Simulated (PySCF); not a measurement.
## Spinor energies of Ac(87+) (actinium, charge +87)

Start: 1s2. Calculated with PySCF 2.14 in an even-tempered Gaussian basis (15 s from 38 bohr⁻², ratio 2.6; 13 p from 50 bohr⁻², ratio 2.6; 6 d from 51 bohr⁻², ratio 2.8; 3 f from 2100 bohr⁻², ratio 2.8): generalised Hartree-Fock with the X2C-1e Hamiltonian and a Gaussian nucleus; spin-orbit coupling (SO) screened by Boettger's factors.

```csv
spinor shell,electrons,"ε, screened SO (eV)",weight of nominal j (screened SO),"rms radius, screened SO (bohr)"
1s1/2,2,-120310.0,1.000,0.0160
```

```tsv
quantity	screened SO
E (hartree)	-8915.56487
M_J	0
⟨J²⟩	0.000
⟨L²⟩	0.000
⟨S²⟩	0.000
```

Breit and QED terms are absent; they matter most for the inner s and p1/2 levels.

Densities and radii are taken from the X2C orbitals without a picture-change correction, which distorts them close to the nucleus.
